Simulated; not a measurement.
Reactions of C4H6BF, SMILES `C=C=C(F)BC`.

Computed with an electronic-structure code on PBE0-D4/def2-TZVP structures; ΔE is electronic, products minus reactants. CCSD(T)/CBS adds triple-zeta CCSD(T) − MP2 to the extrapolated MP2 energy (def2 sets, frozen cores). This one scheme is used for every species, atoms too. Double bonds are as drawn, so ΔE can hold a change between cis and trans. Open shells (•) are unrestricted, without spin–orbit coupling. Spin–orbit coupling would lower the free atoms: a little for B, C, F. def2 core potentials past Kr. For Ga, Sn outer-core shells are correlated without core-valence functions, so the limit isn't a true one: a few kJ/mol of doubt a bond, and 10 to 20 or more in all where bonds break to atoms. Scalar relativity is left out up to krypton. One conformer a species, not always the lowest.

| reaction | MP2/CBS(def2) (eV) | CCSD/CBS(def2) (eV) | CCSD(T)/CBS(def2) (eV) |
| --- | --- | --- | --- |
| `C=C=C(F)BC` + `O/C=C\F` → `CB/C(F)=C\O` + `C=C=CF` | 0.21 | 0.20 | 0.20 |
| `C=C=C(F)BC` + `[GaH2][SnH3]` → `C[BH][SnH2][GaH2]` + `C=C=CF` | 0.43 | 0.44 | 0.44 |
| `C=C=C(F)BC` + `CNC` → `CBN(C)C` + `C=C=CF` | -1.12 | -1.10 | -1.12 |
| `C=C=C(F)BC` → B• + 4 C• + F• + 6 H• | 52.67 | 50.71 | 51.55 |
| `C=C=C(F)BC` → `CC1=CB(F)C1` | -2.90 | -2.71 | -2.69 |
| `C=C=C(F)BC` + PH₃ → `CBP` + `C=C=CF` | 0.18 | 0.17 | 0.17 |
| `C=C=C(F)BC` + `COC` → `CBCOC` + `C=C=CF` | 0.42 | 0.37 | 0.39 |
| `C=C=C(F)BC` → `C/C=C1\CB1F` | -1.55 | -1.38 | -1.37 |
| `C=C=C(F)BC` + H₂ → `C=C=CF` + `BC` | 0.36 | 0.23 | 0.30 |
| `C=C=C(F)BC` + `N[SiH3]` → `C=C=C(F)N[SiH3]` + `BC` | 0.85 | 0.86 | 0.86 |

Largest T1 diagnostic: 0.015, for `CBP`.

Wall times of runs on species here (2 to 15 atoms): PBE0-D4/def2-TZVP relaxation (18 runs), 0.15 to 90 s each on 2 to 4 threads, plus one NVIDIA H100 GPU for 2 of the runs; PBE0-D4/def2-TZVP vibrational analysis (12 runs), 0.15 s to 3.1 min each on 2 to 4 threads, plus one NVIDIA H100 GPU for 2 of the runs. They ran on various AMD EPYC, Arm Neoverse and Intel Xeon processors (where recorded). Some hosts and some GPUs were shared, and the program was a development build.
